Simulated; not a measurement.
All-electron atom: Rg0.25+ in [Rn] 5f14 6d9.25 7s1.5 (fractional occupations, a model configuration).

Method: scalar-relativistic Kohn-Sham, PBE, spin-unpolarised, spherical densities, point nucleus; computed with a radial shooting solver on a logarithmic mesh with Libxc functionals.

Energy parts (eV):
| part | energy |
|---|---|
| total | -1249655.90 |
| kinetic | 1671084.95 |
| electron-nucleus | -3347818.76 |
| Hartree | 445387.16 |
| exchange-correlation | -18309.23 |

Orbitals (lengths in bohr, moments of r in powers of bohr):
orbital  occ.  eigenvalue (eV)      <r^2>   <1/r>
1s          2        -188954.2  0.0001430   187.6
2s          2        -38304.75   0.002086   44.08
2p          6        -28727.87   0.002181   30.99
3s          2        -10228.46    0.01361   15.64
3p          6        -7676.252    0.01640   12.12
3d         10        -6144.497    0.01400   10.92
4s          2        -2901.840    0.06091   6.814
4p          6        -2078.320    0.07746   5.501
4d         10        -1495.351    0.08358   4.923
4f         14        -949.8917    0.07579   4.565
5s          2        -742.7477     0.2361   3.213
5p          6        -470.5372     0.3190   2.611
5d         10        -259.5264     0.4114   2.227
6s          2        -130.7387     0.9968   1.447
5f         14         -66.3596     0.6211   1.779
6p          6         -59.2799      1.606   1.098
7s        1.5         -10.8482      7.042  0.5106
6d       9.25          -9.1563      3.880  0.7162

The highest occupied level is 6d at -9.156 eV. Summed over all electrons, <r^2> = 76.04 bohr^2, which gives a Langevin (diamagnetic) susceptibility term of -60.2 x 10^-6 cm^3/mol.

The run behind this took 0.26 s of wall time on one thread (processor not recorded).
